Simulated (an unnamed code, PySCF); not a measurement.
B3LYP/LANL2DZ with its ECPs against CCSD(T) for KI. Each level is taken at its own relaxed geometries (PySCF for B3LYP/LANL2DZ with its ECPs; the unnamed code for the rest; where no basis is named, def2-TZVP with def2 ECPs; correlated levels with the program's default frozen cores; DFT functionals carry a dispersion term only where D3 is named; B3LYP without a tag has the VWN-RPA local term).

The structure compared is the lowest at CCSD(T) among those that both levels reach and that pass the checks made (modes over 15 cm⁻¹, clear bonding, no singlet with degenerate open orbitals and, where defined, T1 under 0.022 for singlets or 0.03 for open shells and <S²> within 0.1 of the pure value). Its geometry at CCSD(T):

```xyz
2

K     -1.0354    -0.7160    -0.9040
I      1.0354     0.7160     0.9040
```
Charge 0, spin multiplicity 1.

```
quantity                            B3LYP/LANL2DZ with its ECPs  HF/STO-3G  r2SCANh  CAM-B3LYP    MP2  CCSD(T)  B3LYP/LANL2DZ with its ECPs − CCSD(T)
----------------------------------  ---------------------------  ---------  -------  ---------  -----  -------  -------------------------------------
mean I–K bond of the singlet (Å)                          3.215      3.014    3.082      3.076  3.083    3.100                                 +0.116
highest mode of the singlet (cm⁻¹)                          164        264      182        183    185      183                                    -19
```

Singlets are restricted at B3LYP/LANL2DZ with its ECPs, MP2, CCSD(T). Singlets are unrestricted at HF/STO-3G, r2SCANh, CAM-B3LYP. CCSD(T) started from a stationary point reached with r2SCANh/def2-TZVP with def2 ECPs; MP2 started from a stationary point reached with r2SCANh/def2-TZVP with def2 ECPs. Multiplicity 3 is left out (a mode under 15 cm⁻¹ at CCSD(T)). Multiplicity 5 is left out (unconverged or unlike at the two levels, or too high above the lowest end found). 

CCSD(T) is a level with limits of its own, so these are differences from it and not errors. Atoms up to krypton are treated without relativity. Differences are taken before rounding.
Spin–orbit coupling is left out, which matters for heavy atoms.
HF/STO-3G: All electrons are treated without relativity.
CCSD(T): Frozen orbitals beyond the core potentials: 9.
Bonds are judged by distance (1.2 times the sum of covalent radii, 1.32 for bridging hydrogen, 1.5 where pieces are held stiffly; atoms across a flat four-ring of two O, N, S or halogen bridges, and doubly bridged s-block atoms, are not joined).
